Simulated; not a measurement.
Computed with an electronic-structure code on PBE0-D4/def2-TZVP structures; ΔE is electronic, products minus reactants. CCSD(T)/CBS adds triple-zeta CCSD(T) − MP2 to the extrapolated MP2 energy (def2 sets, frozen cores). This one scheme is used for every species. Functionals use def2-TZVPP.

Consider the formal exchange of groups at a B–C bond: `B/C=C(\F)Cl` + `C[SiH3]` → `BC[SiH3]` + `C=C(F)Cl`.

```json
{"level": "BLYP-D4", "ΔE (kJ/mol)": "27.2"}
{"level": "PBE0-D4", "ΔE (kJ/mol)": "22.4"}
{"level": "ωB97M-V", "ΔE (kJ/mol)": "20.1"}
{"level": "BLYP", "ΔE (kJ/mol)": "28.4"}
{"level": "RPA@PBE/def2-TZVPP", "ΔE (kJ/mol)": "21.5"}
{"level": "MP2/def2-SVP", "ΔE (kJ/mol)": "27.1"}
{"level": "HF/def2-TZVPP", "ΔE (kJ/mol)": "23.1"}
{"level": "CCSD(T)/def2-TZVPP", "ΔE (kJ/mol)": "19.8"}
```

Problem. What does CCSD(T)/CBS give? (Estimate.)

Solution. The program gave: +18.4 kJ/mol. The listed levels differ from it by 8.8, 4.0, 1.7, 10.0, 3.1, 8.7, 4.7, 1.4 kJ/mol.

Largest T1 diagnostic among the species: 0.012.

At CCSD(T), def2-SVP lies +5.3 kJ/mol from the extrapolated value and def2-TZVPP +1.4 kJ/mol. Leaving LDA and LC-ωPBE aside and taking each functional with its dispersion term where it has one, the values, not all of them listed here, spread over 8.0 kJ/mol, from ωB97M-V to B97M-V.

CCSD(T)/CBS has its own doubt, a few kJ/mol and more with outer-core shells, so smaller differences from it don't rank the levels.

Wall times of runs on species here (6 to 10 atoms): BLYP-D4/def2-TZVPP single point (4 runs), 0.65 to 2.6 s each; PBE0-D4/def2-TZVPP single point (4 runs), 0.7 to 3.2 s each; wB97M-V/def2-TZVPP single point (4 runs), 2.7 to 13 s each; PBE0-D4/def2-TZVP vibrational analysis (4 runs), 18 s to 2.2 min each. They ran on 2 to 4 threads of Arm Neoverse V1 or Arm Neoverse V2 (where recorded). Some hosts were shared, so the times are rough. The program was a development build.
